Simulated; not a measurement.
Question: The neptunium ion Np2+ is in [Rn] 5f5. All-electron calculation, scalar-relativistic Kohn-Sham, BLYP, spin-polarised, spherical densities, finite nucleus; Fermi nuclear charge, rms radius of each element as measured or else 0.836 A^(1/3) + 0.57 fm. Program: a radial shooting solver on a logarithmic mesh with Libxc functionals. Open shells are filled with parallel spins first. One electron is removed from 6p, 6s, 5f, 5d in turn, with full relaxation. Which removal costs least, and what does each cost?

Answer: 5f 21.280 eV; 6p 38.725 eV; 6s 64.293 eV; 5d 119.37 eV. The 5f electron leaves first.

Timing: 5 timed runs behind this took 0.37 to 0.64 s of wall time each (median 0.39 s), on one thread (processor not recorded).
